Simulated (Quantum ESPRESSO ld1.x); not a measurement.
Input (ld1.x (Quantum ESPRESSO 7.5)):

```
 &input
    zed=98.0,
    iswitch=1,
    rel=2,
    dft='B86BPBE',
    config='[He] 2s2 2p5 3s2 3p6 3d1',
    rel_dist='energy',
    verbosity='high',
    lsmall=.true.,
    prefix='ld1',
    max_out_wfc=37,
    file_charge='ld1.rho',
 /
```

Command: `OMP_NUM_THREADS=1 ld1.x < ld1.in > ld1.out`

It prints (banner and zero overlaps left out):

```
     Program LD1 v.7.5 starts

     --------------------------- All-electron run ----------------------------

     dirac relativistic calculation

     atomic number is 98.00
     dft =B86BPBE   lsd =0 sic =0 latt =0  beta=0.20 tr2=1.0E-14
     Exchange-correlation= B86BPBE
                           (   1   4  22   4   0   0   0)
     mesh =2149 r(mesh) =  99.38811 a.u. xmin = -8.00 dx = 0.00800
     1 Ry =  13.60569312 eV, c = 137.03599908

     n l j   nl                  e(Ry)          e(Ha)          e(eV)
     Spin orbit split results
     1 0 0.5 1S 1( 2.00)  -10521.454915901   -5260.727457950-143151.6867932
     2 0 0.5 2S 1( 2.00)   -2444.155100225   -1222.077550113 -33254.4242387
     2 1 0.5 2P 1( 2.00)   -2386.976252408   -1193.488126204 -32476.4663821
     2 1 1.5 2P 1( 3.00)   -1990.482488333    -995.241244166 -27081.8939030
     3 0 0.5 3S 1( 2.00)    -957.016156578    -478.508078289 -13020.8681401
     3 1 0.5 3P 1( 2.00)    -935.135863246    -467.567931623 -12723.1715836
     3 1 1.5 3P 1( 4.00)    -828.854873377    -414.427436689 -11277.1450507
     3 2 1.5 3D 1( 1.00)    -802.108798522    -401.054399261 -10913.2461639
     3 2 2.5 3D 1( 0.00)    -779.723939515    -389.861969757 -10608.6846417
     Averaged results
     1 0     1S 1( 2.00)  -10521.454915901   -5260.727457950-143151.6867932
     2 0     2S 1( 2.00)   -2444.155100225   -1222.077550113 -33254.4242387
     2 1     2P 1( 5.00)   -2122.647076358   -1061.323538179 -28880.0847293
     3 0     3S 1( 2.00)    -957.016156578    -478.508078289 -13020.8681401
     3 1     3P 1( 6.00)    -864.281870000    -432.140935000 -11759.1538950
     3 2     3D 1( 1.00)    -788.677883117    -394.338941559 -10730.5092506

     final scf error:  4.0E-16 reached in  19 iterations

     Etot =  -48609.505275 Ry,  -24304.752638 Ha, -661366.011636 eV

     Ekin =   66205.478336 Ry,   33102.739168 Ha,  900771.421304 eV
     Encl = -118475.556498 Ry,  -59237.778249 Ha,-1611942.064287 eV
     Eh   =    4182.792075 Ry,    2091.396037 Ha,   56909.785366 eV
     Exc  =    -522.219188 Ry,    -261.109594 Ha,   -7105.154019 eV

     normalization and overlap integrals

     s(1S/1S) =  1.000000  <r> =   0.0124  <r2> =    0.0002  r(max) =   0.0072
     LC norm =  0.85136393 + SC norm =  0.14863607 =  1.00000000
     s(2S/2S) =  1.000000  <r> =   0.0506  <r2> =    0.0031  r(max) =   0.0434
     LC norm =  0.96390257 + SC norm =  0.03609743 =  1.00000000
     s(2P/2P) =  1.000000  <r> =   0.0405  <r2> =    0.0021  r(max) =   0.0313
     LC norm =  0.96395107 + SC norm =  0.03604893 =  1.00000000
     s(2P/2P) =  1.000000  <r> =   0.0513  <r2> =    0.0032  r(max) =   0.0401
     LC norm =  0.97013864 + SC norm =  0.02986136 =  1.00000000
     s(3S/3S) =  1.000000  <r> =   0.1260  <r2> =    0.0183  r(max) =   0.1199
     LC norm =  0.98606251 + SC norm =  0.01393749 =  1.00000000
     s(3P/3P) =  1.000000  <r> =   0.1171  <r2> =    0.0161  r(max) =   0.1098
     LC norm =  0.98616495 + SC norm =  0.01383505 =  1.00000000
     s(3P/3P) =  1.000000  <r> =   0.1337  <r2> =    0.0208  r(max) =   0.1268
     LC norm =  0.98787065 + SC norm =  0.01212935 =  1.00000000
     s(3D/3D) =  1.000000  <r> =   0.1133  <r2> =    0.0149  r(max) =   0.0959
     LC norm =  0.98810389 + SC norm =  0.01189611 =  1.00000000
     s(3D/3D) =  1.000000  <r> =   0.1181  <r2> =    0.0161  r(max) =   0.0998
     LC norm =  0.98850122 + SC norm =  0.01149878 =  1.00000000

     LC charge = 17.35289249 + SC charge =  0.64710751 = 18.00000000

     ------------------------ End of All-electron run ------------------------
```

Run on one thread of a shared host, so times are rough (Intel(R) Xeon(R) Processor @ 2.60GHz): 0.61 s of CPU time, 0.65 s wall, 19 iterations on 2149 mesh points.
